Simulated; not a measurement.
```yaml
crystal:
  periodic: [false, false, false]
  atoms:
    - {symbol: Zr, position_ang: [0.349605, 0.493892, -0.141575]}
    - {symbol: C, position_ang: [-0.412016, -0.432723, 2.099373]}
    - {symbol: C, position_ang: [-1.308173, -1.636055, 2.105855]}
    - {symbol: C, position_ang: [1.047445, -0.425562, 2.090867]}
    - {symbol: C, position_ang: [1.471039, 0.926191, 2.056970]}
    - {symbol: C, position_ang: [0.335169, 1.811679, 2.045473]}
    - {symbol: C, position_ang: [-0.860592, 0.914985, 2.068095]}
    - {symbol: H, position_ang: [-2.284077, -1.469537, 1.621144]}
    - {symbol: H, position_ang: [-1.499138, -1.899752, 3.203718]}
    - {symbol: H, position_ang: [-0.800606, -2.498386, 1.644417]}
    - {symbol: H, position_ang: [1.711708, -1.304761, 2.062794]}
    - {symbol: H, position_ang: [2.457850, 1.252112, 2.066806]}
    - {symbol: H, position_ang: [0.292858, 2.828431, 2.029618]}
    - {symbol: H, position_ang: [-1.874947, 1.231454, 2.076591]}
    - {symbol: O, position_ang: [1.970433, 1.352052, -0.914259]}
    - {symbol: C, position_ang: [3.291040, 1.743499, -0.912818]}
    - {symbol: C, position_ang: [4.256326, 0.633029, -0.961673]}
    - {symbol: H, position_ang: [3.470052, 2.392866, -1.876315]}
    - {symbol: H, position_ang: [3.473459, 2.432783, -0.052916]}
    - {symbol: H, position_ang: [5.309356, 0.953561, -1.019634]}
    - {symbol: H, position_ang: [4.183144, -0.020923, -0.058473]}
    - {symbol: H, position_ang: [4.083982, -0.004997, -1.801063]}
    - {symbol: O, position_ang: [-1.120908, 1.576063, -0.928561]}
    - {symbol: C, position_ang: [-2.377522, 2.176246, -0.915629]}
    - {symbol: C, position_ang: [-3.441810, 1.073544, -1.077147]}
    - {symbol: H, position_ang: [-2.567788, 2.715852, -0.067086]}
    - {symbol: H, position_ang: [-2.468321, 2.869760, -1.812812]}
    - {symbol: H, position_ang: [-4.450322, 1.519613, -1.150868]}
    - {symbol: H, position_ang: [-3.352803, 0.503525, -1.940635]}
    - {symbol: H, position_ang: [-3.478687, 0.398751, -0.214239]}
    - {symbol: O, position_ang: [0.219185, -1.252208, -0.888466]}
    - {symbol: C, position_ang: [0.018862, -2.619160, -1.161930]}
    - {symbol: C, position_ang: [-1.427357, -2.979391, -1.583025]}
    - {symbol: H, position_ang: [0.738956, -2.832774, -2.008457]}
    - {symbol: H, position_ang: [0.426618, -3.160388, -0.299241]}
    - {symbol: H, position_ang: [-1.447937, -3.998223, -1.889070]}
    - {symbol: H, position_ang: [-2.068421, -2.732758, -0.825333]}
    - {symbol: H, position_ang: [-1.625344, -2.335702, -2.535733]}
basis:
  gaussian: {orbitals: def2-SVPD, fitting: {mean_field: def2-universal-jkfit}}
hamiltonian: {xc: {name: PBE0}, dispersion: d4}
output: {forces: true}
```

```sh
$ dft run in.yaml --threads 2 --pin off --events-out ev --progress --plain --max-ram 32768MiB --backend cuda --devices 0, --max-vram 18GiB
```

Output, abridged:

```
Functional definition: PBE0
1782 factors; integrals over basis functions are off by at most 2.7e-1 eV
mean field evaluation 1: about -20166.5086 eV, gradient 1.1e2 eV
mean field evaluation 2: about -20111.3445 eV, gradient 2.0e2 eV
mean field evaluation 4: about -20194.0662 eV, gradient 1.0e1 eV
mean field evaluation 8: about -20194.2770 eV, gradient 3.5e-1 eV
mean field evaluation 16: about -20194.2824 eV, gradient 1.0e-3 eV
mean field -20194.28242413 eV, -742.1261909104 hartree, gradient 4.1e-5 eV, S^2 0.000000; 0 other end points of the search recorded, 0 dependent functions left out
reference -20194.28249822 eV, -742.1261936333 hartree; 65, 65 occupied and 454, 454 virtual orbitals, 1782 factors
Total energy: -20195.21086392 eV, -742.1603104434 hartree
Atom 0 at     0.349605     0.493892    -0.141575 Å, force     0.015843     1.980046    -0.516906 eV/Å
Atom 1 at    -0.412016    -0.432723     2.099373 Å, force     0.626516     0.370536    -0.370606 eV/Å
Atom 2 at    -1.308173    -1.636055     2.105855 Å, force     0.235904    -0.326050     1.507886 eV/Å
Atom 3 at     1.047445    -0.425562     2.090867 Å, force    -1.136150     0.116265    -0.181618 eV/Å
Atom 4 at     1.471039     0.926191     2.056970 Å, force    -2.474731     0.327215     0.373983 eV/Å
Atom 5 at     0.335169     1.811679     2.045473 Å, force    -1.198670    -5.785889     0.138086 eV/Å
Atom 6 at    -0.860592     0.914985     2.068095 Å, force     3.196095     0.630913     0.037093 eV/Å
Atom 7 at    -2.284077    -1.469537     1.621144 Å, force     0.230573     0.050460     0.052842 eV/Å
Atom 8 at    -1.499138    -1.899752     3.203718 Å, force     0.031421     0.094227    -1.271780 eV/Å
Atom 9 at    -0.800606    -2.498386     1.644417 Å, force    -0.214804     0.089011     0.062023 eV/Å
Atom 10 at     1.711708    -1.304761     2.062794 Å, force    -0.367930     0.336292     0.058590 eV/Å
Atom 11 at     2.457850     1.252112     2.066806 Å, force     1.984817     0.576539    -0.088925 eV/Å
Atom 12 at     0.292858     2.828431     2.029618 Å, force     0.108164     3.063431    -0.119704 eV/Å
Atom 13 at    -1.874947     1.231454     2.076591 Å, force    -0.944528     0.299250    -0.087970 eV/Å
Atom 14 at     1.970433     1.352052    -0.914259 Å, force    -0.622165    -0.736272     0.377169 eV/Å
Atom 15 at     3.291040     1.743499    -0.912818 Å, force    -0.404889     2.441729    -1.543871 eV/Å
Atom 16 at     4.256326     0.633029    -0.961673 Å, force     1.089317    -1.128590     1.466480 eV/Å
Atom 17 at     3.470052     2.392866    -1.876315 Å, force    -0.270255    -0.764406     1.463932 eV/Å
Atom 18 at     3.473459     2.432783    -0.052916 Å, force     0.101264    -0.249670    -0.201230 eV/Å
Atom 19 at     5.309356     0.953561    -1.019634 Å, force    -0.156683     0.251908     0.025092 eV/Å
Atom 20 at     4.183144    -0.020923    -0.058473 Å, force    -0.029841     0.304263    -0.301408 eV/Å
Atom 21 at     4.083982    -0.004997    -1.801063 Å, force    -0.301517    -0.591055    -0.954985 eV/Å
Atom 22 at    -1.120908     1.576063    -0.928561 Å, force     0.501844    -0.030076     0.544443 eV/Å
Atom 23 at    -2.377522     2.176246    -0.915629 Å, force     0.215284    -2.576881    -4.030236 eV/Å
Atom 24 at    -3.441810     1.073544    -1.077147 Å, force    -0.947430     1.889151     1.909344 eV/Å
Atom 25 at    -2.567788     2.715852    -0.067086 Å, force    -0.353979     1.738769     2.762988 eV/Å
Atom 26 at    -2.468321     2.869760    -1.812812 Å, force     0.152333    -0.437195     0.825584 eV/Å
Atom 27 at    -4.450322     1.519613    -1.150868 Å, force     0.054177     0.113694     0.152053 eV/Å
Atom 28 at    -3.352803     0.503525    -1.940635 Å, force     0.712052    -1.221179    -1.976758 eV/Å
Atom 29 at    -3.478687     0.398751    -0.214239 Å, force     0.217549    -0.058980     0.158744 eV/Å
Atom 30 at     0.219185    -1.252208    -0.888466 Å, force    -0.712237    -1.148671    -0.298378 eV/Å
Atom 31 at     0.018862    -2.619160    -1.161930 Å, force     0.968079     0.708934    -1.087843 eV/Å
Atom 32 at    -1.427357    -2.979391    -1.583025 Å, force     3.253245     2.069764    -3.222522 eV/Å
Atom 33 at     0.738956    -2.832774    -2.008457 Å, force    -0.693677    -0.222762     0.511871 eV/Å
Atom 34 at     0.426618    -3.160388    -0.299241 Å, force    -0.376781    -0.478294     0.189378 eV/Å
Atom 35 at    -1.447937    -3.998223    -1.889070 Å, force    -0.281267    -1.232285    -0.103220 eV/Å
Atom 36 at    -2.068421    -2.732758    -0.825333 Å, force    -2.207197     0.524906     2.112152 eV/Å
Atom 37 at    -1.625344    -2.335702    -2.535733 Å, force     0.000258    -0.989052     1.628227 eV/Å
Dipole moment:    -0.115903    -0.348583     0.312339 e Å
```

It took 16 s on 2 threads of AMD EPYC 7R13 on a shared host and a share (18 GiB) of an NVIDIA H100 80GB HBM3, peak host memory 1.1 GiB.

In the def2 sets Zr takes a core potential; there is no spin–orbit coupling.
